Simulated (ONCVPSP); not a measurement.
## Transferability test, ONCV potential for radon

Rn, optimised norm-conserving Vanderbilt (ONCV), made with ONCVPSP 4.0.1 (LDA (Perdew-Zunger), scalar-relativistic). Core [Kr] 4d10 4f14, reference 5s2 5p6 5d10 6s2 6p4 (charge +2). Waves: 5s+6s: rc 1.40 bohr, ncon 3, nbas 7, qcut 10 1/bohr, 2 projectors; 5p+6p: rc 1.10 bohr, ncon 4, nbas 9, qcut 12.7 1/bohr, 2 projectors; 5d: rc 1.80 bohr, ncon 3, nbas 8, qcut 5.1 1/bohr, 2 projectors, debl 2.1 Ha. Local part: polynomial inside 1.05 bohr (lpopt 3, dvloc0 0 Ha). Core correction: Teter function, fcfact 3.5, rcfact 1.7.

In the d channel the program set the typed energies aside and used -2.433, 0.250 Ha.

Energies are relative to the spin-unpolarised reference configuration 5s2 5p6 5d10 6s2 6p4; without spin polarisation the order of configurations can differ from experiment.

```json
{"valence configuration": "5s2 5p6 5d10 6s2 6p6", "charge": "0", "ΔE all-electron (eV)": "-32.562", "error AE − PS (meV)": "+13"}
{"valence configuration": "5s2 5p6 5d10 6s2 6p5", "charge": "+1", "ΔE all-electron (eV)": "-20.616", "error AE − PS (meV)": "+8.9"}
{"valence configuration": "5s2 5p6 5d10 6s2 6p3", "charge": "+3", "ΔE all-electron (eV)": "29.994", "error AE − PS (meV)": "-16"}
{"valence configuration": "5s2 5p6 5d10 6s1 6p6", "charge": "+1", "ΔE all-electron (eV)": "-5.528", "error AE − PS (meV)": "-0.6"}
```

Time and hardware: the ONCVPSP run behind this took 3.2 s of wall time on one thread (processor not recorded).
